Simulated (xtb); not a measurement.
methylsilane (CH6Si), singlet, from a rough starting geometry.

Input for xtb:
```
$ xtb mol.xyz --gfn 2 --opt vtight --json

# file mol.xyz
8

C      0.00262046     0.02850547    -0.95920447
Si    -0.02785878    -0.02899797     0.86407476
H     -0.03313511    -0.99622715    -1.38986686
H     -0.87252247     0.54692718    -1.37932802
H      0.79482311     0.53089252    -1.40166700
H      0.02724484     1.40177514     1.37836318
H     -1.23420425    -0.71967276     1.41471077
H      1.23996738    -0.64599067     1.41876334
```

Problem. What does this run give for the HOMO-LUMO gap, dipole moment, total energy at the end of the optimisation?

Solution. 
| Item | Result |
|---|---|
| HOMO-LUMO gap | 6.38 eV |
| dipole moment | 0.41 D |
| total energy at the end of the optimisation | -6.9196 Eh |
